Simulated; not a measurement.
Input (SVWN5/def2-TZVP):

Input:
```yaml
crystal:
  periodic: [false, false, false]
  atoms:
    - {symbol: I, position_ang: [-0.00000000, -0.00000000, -0.99424154]}
    - {symbol: Br, position_ang: [0.00000000, 0.00000000, 1.50556576]}
basis:
  gaussian:
    orbitals: def2-TZVP
hamiltonian:
  xc: {name: SVWN5}
relax: {f_tol: 0.003, max_steps: 100}
```

Output:

```
Functional definition: SVWN5
integrals: 0.03 GiB planned
743 factors; their error is unknown
mean field: 0.22 GiB planned
mean field evaluation 1: about -78039.8152 eV, gradient 1.4e1 eV
mean field evaluation 2: about -78039.6171 eV, gradient 1.2e1 eV
mean field evaluation 4: about -78040.0653 eV, gradient 5.6e-1 eV
mean field evaluation 8: about -78040.0371 eV, gradient 1.7e-1 eV
mean field evaluation 16: about -78040.0371 eV, gradient 1.6e-5 eV
mean field -78040.03708802 eV, -2867.9184655478 hartree, gradient 1.6e-5 eV, S^2 0.000000; 0 other end points of the search recorded, 0 dependent functions left out
the calculation of the forces begins
reference -78040.03711296 eV, -2867.9184664642 hartree; 30, 30 occupied and 68, 68 virtual orbitals, 743 factors
relax step   1: F+E_penalty+E_count = -78040.03708802 eV  Δ(F+E_penalty+E_count) = +0.000e0 eV  max|allowed force component| = 5.330e-1 eV/Å  Δτ_max = 0.0000 Å  (26 SCF iters, accepted)
these checks for a lower state are left out or cut short: starts, cluster_reference, orbital_swaps, neighbouring_geometries, increment
integrals: 0.03 GiB planned
743 factors; their error is unknown
mean field: 0.22 GiB planned
mean field -78040.03955147 eV, -2867.9185560779 hartree, gradient 2.1e-5 eV, S^2 0.000000; 0 other end points of the search recorded, 0 dependent functions left out
the calculation of the forces begins
reference -78040.03957635 eV, -2867.9185569920 hartree; 30, 30 occupied and 68, 68 virtual orbitals, 743 factors
relax step   2: F+E_penalty+E_count = -78040.03955147 eV  Δ(F+E_penalty+E_count) = -2.463e-3 eV  max|allowed force component| = 5.290e-1 eV/Å  Δτ_max = 0.0390 Å  (29 SCF iters, accepted)
these checks for a lower state are left out or cut short: starts, cluster_reference, orbital_swaps, neighbouring_geometries, increment
integrals: 0.03 GiB planned
743 factors; their error is unknown
mean field: 0.22 GiB planned
mean field evaluation 32: about -78040.0487 eV, gradient 2.0e-5 eV
mean field -78040.04872879 eV, -2867.9188933382 hartree, gradient 2.0e-5 eV, S^2 0.000000; 0 other end points of the search recorded, 0 dependent functions left out
the calculation of the forces begins
reference -78040.04875369 eV, -2867.9188942532 hartree; 30, 30 occupied and 68, 68 virtual orbitals, 743 factors
relax step   3: F+E_penalty+E_count = -78040.04872879 eV  Δ(F+E_penalty+E_count) = -9.177e-3 eV  max|allowed force component| = 3.316e-3 eV/Å  Δτ_max = 0.0177 Å  (29 SCF iters, accepted)
these checks for a lower state are left out or cut short: starts, cluster_reference, orbital_swaps, neighbouring_geometries, increment
integrals: 0.03 GiB planned
743 factors; their error is unknown
mean field: 0.22 GiB planned
mean field -78040.04872919 eV, -2867.9188933528 hartree, gradient 2.1e-5 eV, S^2 0.000000; 0 other end points of the search recorded, 0 dependent functions left out
the calculation of the forces begins
reference -78040.04875409 eV, -2867.9188942679 hartree; 30, 30 occupied and 68, 68 virtual orbitals, 743 factors
relax step   4: F+E_penalty+E_count = -78040.04872919 eV  Δ(F+E_penalty+E_count) = -3.992e-7 eV  max|allowed force component| = 6.097e-6 eV/Å  Δτ_max = 0.0001 Å  (30 SCF iters, accepted)
integrals: 0.03 GiB planned
743 factors; their error is unknown
mean field: 0.22 GiB planned
mean field -78040.04872919 eV, -2867.9188933528 hartree, gradient 2.1e-5 eV, S^2 0.000000; 1 other end points of the search recorded, 0 dependent functions left out
the calculation of the forces begins
reference -78040.04875409 eV, -2867.9188942679 hartree; 30, 30 occupied and 68, 68 virtual orbitals, 743 factors
Total energy: -78040.04875409 eV, -2867.9188942679 hartree
Atom 0 at    -0.000000    -0.000000    -0.973048 Å, force    -0.000000    -0.000000    -0.000006 eV/Å
Atom 1 at     0.000000     0.000000     1.484372 Å, force     0.000000     0.000000     0.000006 eV/Å
Dipole moment:    -0.000000     0.000000    -0.137281 e Å
```
